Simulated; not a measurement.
Isolated molecules relaxed with PBE0-D4/def2-TZVP; ΔE leaves out vibrations. CCSD(T)/CBS is the MP2 limit (def2-TZVPP, def2-QZVPP) plus CCSD(T) − MP2 in def2-TZVPP, frozen cores. This one scheme is used for every species. DFT in def2-TZVPP. B3LYP here is the variant with VWN-RPA as its local correlation; programs differ in this. For Se outer-core shells are correlated without core-valence functions, which leaves a few kJ/mol of doubt a bond. Scalar relativity is left out up to krypton. One conformer a species, not always the lowest.

`OBOBF` + `C#C[SeH]` → `C#C[Se]BF` + `OBO`  (ligand exchange at a B–O bond)

| level | ΔE (kcal/mol) | difference from CCSD(T)/CBS |
| --- | --- | --- |
| B3LYP-D4 | 13.6 | 1.2 |
| ωB97M-V | 13.5 | 1.1 |
| PBE | 10.4 | -2.0 |
| PBE0 | 11.8 | -0.6 |
| B3LYP | 14.2 | 1.8 |
| CCSD(T)/def2-TZVPP | 12.5 | 0.1 |
| SCS-MP2/def2-QZVPP | 12.8 | 0.4 |
| HF/CBS(def2) | 18.6 | 6.2 |
| MP2/CBS(def2) | 11.3 | -1.1 |
| CCSD/CBS(def2) | 13.3 | 0.9 |
| CCSD(T)/CBS | 12.4 | 0 |

Largest T1 diagnostic among the species: 0.014.

From PBE to PBE0 (25 % exact exchange), in def2-TZVPP and without D4, ΔE moves by +1.3 kcal/mol. In def2-TZVPP, CCSD(T) changes the Hartree–Fock value by −5.7 kcal/mol (the triples alone add −1.0 kcal/mol) and MP2 changes it by −6.8 kcal/mol.

CCSD(T)/CBS has its own doubt, a few kJ/mol and more with outer-core shells, so smaller differences from it don't rank the levels.

Wall times of runs on species here (5 to 8 atoms): B3LYP-D4/def2-TZVPP single point (4 runs), 2 to 6 s each; PBE0-D4/def2-TZVP vibrational analysis (3 runs), 39 s to 2.8 min each. They ran on 2 threads of various AMD EPYC, Arm Neoverse and Intel Xeon processors. The hosts were shared with other jobs. The program was a development build.
